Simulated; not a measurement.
`C[SiH](N)O` + `N[SiH2]S[SiH](N)Cl` → `N[SiH2]S[SiH](N)O` + `C[SiH](N)Cl`  (redistribution)

Program: an electronic-structure code. Geometries: PBE0-D4/def2-TZVP. ΔE: electronic, gas phase. CCSD(T)/CBS is the MP2 limit (def2-TZVPP, def2-QZVPP) plus CCSD(T) − MP2 in def2-TZVPP, frozen cores. DFT in def2-TZVPP. B3LYP here is the variant with VWN-RPA as its local correlation; programs differ in this. One conformer a species, not always the lowest.

```
             level  ΔE (kcal/mol)  difference from CCSD(T)/CBS
            PBE-D4           -5.2                         -1.0
         r2SCAN-D4           -4.9                         -0.7
           PBE0-D4           -4.7                         -0.5
           ωB97M-V           -3.9                          0.3
               PBE           -5.8                         -1.6
            r2SCAN           -5.0                         -0.8
              PBE0           -5.3                         -1.1
             B3LYP           -5.4                         -1.2
     HF/def2-TZVPP           -3.5                          0.7
    MP2/def2-TZVPP           -4.1                          0.1
   CCSD/def2-TZVPP           -4.0                          0.2
     HF/def2-QZVPP           -3.6                          0.6
    MP2/def2-QZVPP           -4.1                          0.1
SCS-MP2/def2-QZVPP           -3.9                          0.3
      HF/CBS(def2)           -3.6                          0.6
    CCSD/CBS(def2)           -4.0                          0.2
       CCSD(T)/CBS           -4.2                            0
```

Largest T1 diagnostic among the species: 0.012.

The D4 term adds +1.0 kcal/mol with B3LYP and +0.6 kcal/mol with PBE0; it sums over pairs of atoms, weighted by their polarisabilities, and B3LYP, whose exchange is more repulsive, gets the larger term.

CCSD(T)/CBS has its own doubt, a few kJ/mol and more with outer-core shells, so smaller differences from it don't rank the levels.

Wall-clock times of runs on species here (10 to 14 atoms): PBE-D4/def2-TZVPP single point (4 runs), 2.7 to 39 s each on 2 threads, plus one NVIDIA H100 GPU for 2 of the runs; B97M-V/def2-TZVPP single point (2 runs), 8 to 11 s each on 2 threads; CCSD(T)/def2-TZVPP single point (4 runs), 6 s to 2.3 min each on 2 threads, plus one NVIDIA H100 GPU for 3 of the runs; PBE0-D4/def2-TZVP vibrational analysis (2 runs), 95 s to 2.5 min each on 2 threads, plus one NVIDIA H100 GPU for one of the runs. The processor was AMD EPYC 7R13 (where recorded). Some hosts and some GPUs were shared, and the program was a development build.
